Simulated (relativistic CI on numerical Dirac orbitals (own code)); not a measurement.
# What each ingredient does to the levels of N IV

Base calculation: Dirac-Coulomb-Breit CI, orbitals from a KLI potential per configuration, model QED (radiative potential, 1s self-energy scaled to tabulated hydrogen-like ionisation energies), valence Slater integrals scaled by 0.85, P86 correlation energy added to each configuration.

Configurations in the expansion (outside the closed core 1s2): 2s², 2s2p, 2p², 2p3s, 2p3p, 2s3s, 2s3p, 2s3d, 2s4s, 2s4p, 2s4d, 2s4f, 2s5s, 2s5p, 2s5d, 2s5f, 2s5g, 3s², 3s3p, 3p². Levels of other configurations are missing.

Variants: (1) self-excluded LDA correlation estimate; (2) valence Slater integrals scaled by 0.75; (3) only the first 3 configurations; (4) non-relativistic limit. Shifts of the energy above 2s² ¹S0, in cm⁻¹, for the lowest level and the next 13 that come first among the levels of their name and hold over 55 % of one term. A shift is blank where a level changes its place among those of its configuration and J or its character, or is not in the variant.

| Level | Base | Δ(1) | Δ(2) | Δ(3) | Δ(4) | Measured | Base less measured |
| --- | --- | --- | --- | --- | --- | --- | --- |
| 2s² ¹S0 | 0 | 0 | 0 | 0 | 0 | 0 | 0 |
| 2s2p ³P°0 | 67806 | -1422 | -789 | -20 | -152 | 67209 | +597 |
| 2s2p ³P°1 | 67866 | -1422 | -788 | -19 | -211 | 67272 | +593 |
| 2s2p ³P°2 | 68004 | -1422 | -788 | -18 | -349 | 67416 | +587 |
| 2s2p ¹P°1 | 130863 | -1413 | -8222 | +506 | -315 | 130694 | +169 |
| 2p² ³P0 | 177282 | -2745 | -1567 | -19 | -482 | 175535 | +1746 |
| 2p² ³P1 | 177352 | -2745 | -1566 | -19 | -553 | 175608 | +1744 |
| 2p² ³P2 | 177470 | -2745 | -1567 | -18 | -670 | 175733 | +1737 |
| 2p² ¹D2 | 192490 | -2645 | -3003 | +3284 | -601 | 188882 | +3607 |
| 2p² ¹S0 | 235076 | -2520 | -9320 | +1732 | -608 | 235369 | -293 |
| 2s3s ³S1 | 376078 | +6727 | -1882 |  | -203 | 377285 | -1207 |
| 2s3s ¹S0 | 386212 | +6669 | -3038 |  | -221 | 388855 | -2642 |
| 2s3p ¹P°1 | 405439 | +6568 |  |  | -290 | 404522 | +917 |
| 2s3p ³P°0 | 405606 | +6689 | -2476 |  | -248 | 405972 | -365 |

Correlation outside the listed configurations is missing or only estimated. Rates and lifetimes follow the computed energies, as ν³ (E1, M1) or ν⁵ (E2), and can be off by large factors. Over the whole run, shown here or not, 48 excited levels up to 554996 cm⁻¹ could be paired with measured ones (the extract of the measured tables used here holds 58 up to that energy). Computed and measured energies differ by 1260 cm⁻¹ on average and 9826 at most. Of these pairs 2 are doubtful; for the other 46 the mean difference is 986 cm⁻¹ and the largest 3607. Levels without a partner can miss by more.

The 5 pairs that miss most, in cm⁻¹ above the ground level. Purity is the weight of the leading LS term in the computed level. A pair is called doubtful where the pairing or the tabulated value may be wrong.

| Level | Measured | Computed | Miss | Purity (%) | Paired by | Pairing |
| --- | --- | --- | --- | --- | --- | --- |
| 2p² ¹D2 | 188882 | 192490 | +3607 | 99 | term | no doubt found |
| 2s3s ¹S0 | 388855 | 386212 | -2642 | 96 | term | no doubt found |
| 2p3p ³S1 | 498046 | 488219 | -9826 | 73 | term | doubtful: the tabulated value was read from a scan |
| 2p3p ¹S0 | 515570 | 517848 | +2279 | 72 | term | no doubt found |
| 2s4f ¹F°3 | 521863 | 516577 | -5286 | 100 | term | doubtful: the tabulated value was read from a scan |

Measured levels: Moore, Selected Tables of Atomic Spectra, NSRDS-NBS 3, section 4. The table was read from a scan.

Ionisation energy from one configuration of each of the two ions, the ground ones as tabulated or assumed: base 75.96 eV; self-excluded LDA correlation estimate 77.04 eV. The NIST ASD value (measured) is 77.4735 ± 0.0004 eV.

Run times: 5 timed runs behind this took 0.07 to 0.68 s of wall time each (median 0.63 s), on one thread of Arm Neoverse V1 (where recorded). Some hosts were shared with other jobs.
